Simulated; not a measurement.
Kinetic energies: the exact non-interacting value of the Kohn-Sham orbitals and orbital-free approximations, in hartree. Species: Mo9+ [Ar] 3d10 4s2 4p3; Fr4+ [Hg] 6p3. Method: non-relativistic Kohn-Sham, PBE, spin-polarised, spherical densities, point nucleus; computed with a radial shooting solver on a logarithmic mesh with Libxc functionals. Every spin shell is full or empty, so the densities are truly spherical. Functionals are evaluated on that one density, not self-consistently.

[
 {"functional": "exact", "Mo9+": "3951.71", "Fr4+": "22471.4"},
 {"functional": "Thomas-Fermi", "Mo9+": "3730.2", "Fr4+": "21465"},
 {"functional": "TF + vW", "Mo9+": "5485.8", "Fr4+": "29200"},
 {"functional": "TF + vW/5", "Mo9+": "4081.3", "Fr4+": "23012"},
 {"functional": "LC94", "Mo9+": "3955.0", "Fr4+": "22480"},
 {"functional": "APBEK", "Mo9+": "3957.5", "Fr4+": "22485"},
 {"functional": "revAPBEK", "Mo9+": "3965.5", "Fr4+": "22515"},
 {"functional": "Thakkar", "Mo9+": "3932.4", "Fr4+": "22295"},
 {"functional": "Pearson", "Mo9+": "3912.9", "Fr4+": "22292"},
 {"functional": "LKT", "Mo9+": "4773.5", "Fr4+": "25940"},
 {"functional": "DePristo-Kress", "Mo9+": "3949.6", "Fr4+": "22430"},
 {"functional": "Ernzerhof", "Mo9+": "3938.1", "Fr4+": "22370"}
]

Of two timed runs behind this, the shorter took 0.2 s of wall time and the longer 0.35 s, on one thread (processor not recorded).
